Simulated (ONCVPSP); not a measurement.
**Transferability test, ONCV potential for Zr**

* Element: Zr (Z = 40)
* Generator: ONCVPSP 4.0.1
* Type: optimised norm-conserving Vanderbilt (ONCV)
* Functional: revPBE
* Relativity: scalar-relativistic
* Frozen core: [Kr]
* Valence charge: 4
* Reference configuration: 4d2 5s2
* Partial waves: 5s: rc 2.85 bohr, ncon 4, nbas 7, qcut 2.2 1/bohr, 2 projectors, debl 2.8 Ha; p scattering state at 0.4 Ha: rc 2.55 bohr, ncon 5, nbas 10, qcut 2.6 1/bohr, 1 projector; 4d: rc 2.75 bohr, ncon 3, nbas 7, qcut 6.5 1/bohr, 2 projectors, debl 1.1 Ha
* Local potential: polynomial inside 1.80 bohr (lpopt 2, dvloc0 3 Ha)
* Core correction: Teter function, fcfact 4.5, rcfact 1.05

Energies are relative to the spin-unpolarised reference configuration 4d2 5s2; without spin polarisation the order of configurations can differ from experiment.

```csv
valence configuration,charge,ΔE all-electron (eV),error AE − PS (meV)
4d2 5s1,+1,7.066,+1.6
4d2 5s0,+2,19.864,+122
4d1 5s0,+3,42.415,+238
4d2 5s1.5,+0.5,2.852,-1.0
```

Levels in the configuration 4d2 5s1:

| level | all-electron (eV) | pseudo (eV) |
| --- | --- | --- |
| 4d | -9.924 | -9.910 |
| 5s | -9.838 | -9.819 |

Note: no bound ghost flagged; GHOST(+) flagged for s at 84.5 eV.

Cost: the ONCVPSP run behind this took 3.9 s of wall time on one thread (processor not recorded).
